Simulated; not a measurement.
Reaction (ligand exchange at a B–C bond): `BC(C)C=O` + `CCNC(C)(C)C` → `BN(CC)C(C)(C)C` + `CCC=O`

Program: an electronic-structure code. Geometries: PBE0-D4/def2-TZVP. ΔE: electronic, gas phase. CCSD(T)/CBS adds triple-zeta CCSD(T) − MP2 to the extrapolated MP2 energy (def2 sets, frozen cores). Functionals use def2-TZVPP. B3LYP here is the variant with VWN-RPA as its local correlation; programs differ in this. Each species was taken in one conformer, which may not be the lowest.

```
             level  ΔE (kJ/mol)  difference from CCSD(T)/CBS
            PBE-D4       -136.3                         15.8
           BLYP-D4       -155.3                         -3.2
      CAM-B3LYP-D4       -154.4                         -2.3
          PBE-QIDH       -141.4                         10.7
            revPBE       -133.1                         19.0
            r2SCAN       -138.3                         13.8
             B3LYP       -150.4                          1.7
           r2SCAN0       -138.7                         13.4
  CCSD(T)/def2-SVP       -164.7                        -12.6
CCSD(T)/def2-TZVPP       -154.1                         -2.0
       CCSD(T)/CBS       -152.1                            0
```

Largest T1 diagnostic among the species: 0.014.

The D4 term adds −4.3 kJ/mol with B3LYP and −2.8 kJ/mol with PBE0; it sums over pairs of atoms, weighted by their polarisabilities, and B3LYP, whose exchange is more repulsive, gets the larger term. In def2-TZVPP, CCSD(T) changes the Hartree–Fock value by +8.0 kJ/mol (the triples alone add +1.1 kJ/mol) and MP2 changes it by +11.9 kJ/mol. From BLYP to BHLYP (50 % exact exchange), in def2-TZVPP and without D4, ΔE moves by −3.4 kJ/mol.

CCSD(T)/CBS has its own doubt, a few kJ/mol and more with outer-core shells, so smaller differences from it don't rank the levels.

Wall-clock times of runs on species here (10 to 24 atoms): BLYP-D4/def2-TZVPP single point (4 runs), 0.95 to 2.7 s each on 3 to 4 threads, plus one NVIDIA H100 GPU for 2 of the runs; PBE0-D4/def2-TZVP vibrational analysis (2 runs), 49 s to 2.3 min each on 4 threads. They ran on various AMD EPYC and Arm Neoverse processors (where recorded). Some hosts and some GPUs were shared, and the program was a development build.
